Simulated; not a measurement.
The numbers below are computed, except where a source is named.
Np85+, 8 electrons, occupied as [He] 2s2 2p3.5 3d0.5 (fractional occupations, a model configuration). Code: a radial shooting solver on a logarithmic mesh with Libxc functionals. Model: Dirac Kohn-Sham, PBE, spin-unpolarised, spherical densities, point nucleus; open shells fill j = l - 1/2 first.

Normalised radial functions P(r) = r R(r) (large component), r in bohr:

```
   r/bohr * 1s1/2, o 2p1/2, + 2p3/2 (the largest magnitude, 7.06, reaches the edge; | marks zero, & curves that meet)
0.0006627 +o               *
0.0007354 +o                 *
 0.000816 +o                  *
0.0009054 + o                  *
 0.001013 + o                    *
 0.001124 + o                      *
 0.001247 + o                       *
 0.001384 + o                         *
 0.001535 + o                           *
 0.001703 +  o                            *
  0.00189 |+ o                              *
 0.002097 |+ o                                *
 0.002327 |+  o                                 *
 0.002582 |+  o                                   *
 0.002888 |+   o                                    *
 0.003205 |+   o                                      *
 0.003556 | +   o                                       *
 0.003946 | +   o                                         *
 0.004378 |  +   o                                         *
 0.004858 |  +    o                                          *
  0.00539 |   +    o                                          *
 0.005981 |   +     o                                           *
 0.006637 |    +     o                                          *
 0.007364 |     +     o                                          *
 0.008171 |      +     o                                         *
  0.00914 |       +      o                                       *
  0.01014 |        +       o                                    *
  0.01125 |          +      o                                 *
  0.01249 |           +       o                             *
  0.01385 |             +       o                         *
  0.01537 |               +       o                    *
  0.01706 |                 +       o               *
  0.01893 |                   +       o         *
    0.021 |                      +      o   *
   0.0233 |                        +   * o
  0.02607 |                        * +     o
  0.02892 |                    *       +    o
  0.03209 |                *            +   o
  0.03561 |            *                  + o
  0.03951 |         *                     + o
  0.04384 |      *                        &
  0.04865 |    *                         o+
  0.05398 |  *                        o +
   0.0599 | *                      o   +
  0.06646 |*                    o   +
  0.07375 |*                 o   +
  0.08249 *              o   +
  0.09153 *           o   +
   0.1016 *        o  +
   0.1127 *     o  +
    0.125 *   o +
   0.1387 *  o+
    0.154 *o +
   0.1708 *o+
   0.1895 &+
   0.2103 &
   0.2352 &
    0.261 &
   0.2896 &
   0.3214 &
   0.3566 &
   0.3957 &
```

1s1/2: eigenvalue -129093 eV, 0 radial nodes, <r> = 0.0134 bohr, 90 % of the charge inside 0.0248 bohr. 2p1/2: eigenvalue -30950 eV, 0 radial nodes, <r> = 0.0438 bohr, 90 % of the charge inside 0.0740 bohr. 2p3/2: eigenvalue -26671 eV, 0 radial nodes, <r> = 0.0536 bohr, 90 % of the charge inside 0.0867 bohr.

The calculation behind this took 0.04 s on one thread (processor not recorded).
